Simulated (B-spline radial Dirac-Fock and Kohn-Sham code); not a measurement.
## EELS cross sections of the Ce M1 edge

System: the Ce atom, configuration [Xe] 4f1 5d1 6s2. Method: the first Born approximation with generalised oscillator strengths from a Dirac-Hartree-Slater potential (longitudinal and transverse terms; continuum final states only, so no white lines or fine structure). Computed with a radial B-spline solver. The edge is taken at 1436.0 eV (tabulated value).

Input of the calculation (task.json; shells as n, l, electrons):

```json
{"items": [{
  "Z": 58,
  "q": 0,
  "cfg": [[1, 0, 2], [2, 0, 2], [2, 1, 6], [3, 0, 2], [3, 1, 6], [3, 2, 10], [4, 0, 2], [4, 1, 6], [4, 2, 10], [4, 3, 1], [5, 0, 2], [5, 1, 6], [5, 2, 1], [6, 0, 2]],
  "A": 140,
  "rrms": 4.8771,
  "do": "eels",
  "beams": [[60, 20], [60, 50], [60, 100], [80, 50], [80, 100], [100, 20], [100, 50], [120, 20], [200, 10], [200, 20], [200, 50], [300, 5], [300, 10], [300, 100]],
  "edges": {"M1": 1436.0}
}]}
```

Command: `python xray2_run.py task.json out`

Edge shape dσ/dE in barn per eV:

```tsv
E − edge (eV)	80 kV, 100 mrad	300 kV, 5 mrad	300 kV, 10 mrad
1	1.72	0.256	0.457
3	1.75	0.250	0.449
6	1.82	0.243	0.438
10	1.92	0.237	0.429
15	1.97	0.233	0.423
20	1.98	0.232	0.420
30	1.98	0.230	0.418
40	1.95	0.226	0.411
50	1.91	0.220	0.402
65	1.86	0.212	0.389
80	1.81	0.206	0.378
100	1.74	0.197	0.364
125	1.67	0.187	0.347
150	1.59	0.177	0.331
200	1.46	0.159	0.301
250	1.34	0.143	0.274
300	1.24	0.129	0.250
```

For the first setting the maximum lies 20 eV above the edge. The intensity 300 eV above the edge is 62 % of the maximum.
